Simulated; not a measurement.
Exchange energies: the exact (Fock) value of the Kohn-Sham orbitals and density-functional approximations, in hartree. Species: Li [He] 2s1; Ac48+ [Kr] 4d5; Ge3+ [Ar] 3d10 4s1; Tc [Kr] 4d5 5s2. All-electron calculation, non-relativistic Kohn-Sham, PBE, spin-polarised, spherical densities, point nucleus. Program: a radial shooting solver on a logarithmic mesh with Libxc functionals. Every spin shell is full or empty, so the densities are truly spherical. Functionals are evaluated on that one density, not self-consistently.

functional        Li     Ac48+      Ge3+        Tc
exact       -1.77080  -315.298  -76.6094  -124.292
LDA          -1.5315   -301.03   -72.232   -117.90
B88          -1.7688   -315.48   -76.769   -124.37
PBEsol       -1.6731   -308.68   -74.691   -121.35
RPBE         -1.7816   -314.65   -76.621   -124.06
PW86         -1.7830   -314.35   -76.795   -124.21
G96          -1.7716   -316.70   -76.958   -124.73
APBE         -1.7796   -316.15   -77.065   -124.77
TPSS         -1.7792   -314.14   -76.677   -124.05
revTPSS      -1.7771   -312.35   -76.121   -123.22
SCAN         -1.7737   -315.50   -76.860   -124.57
MS2          -1.7819   -313.28   -76.395   -123.67
TASK         -1.7583   -309.00   -74.746   -121.39
MVS          -1.7730   -315.28   -76.694   -124.36

Timing: 4 timed runs behind this needed 0.18 to 0.33 s of wall time each, on one thread (processor not recorded).
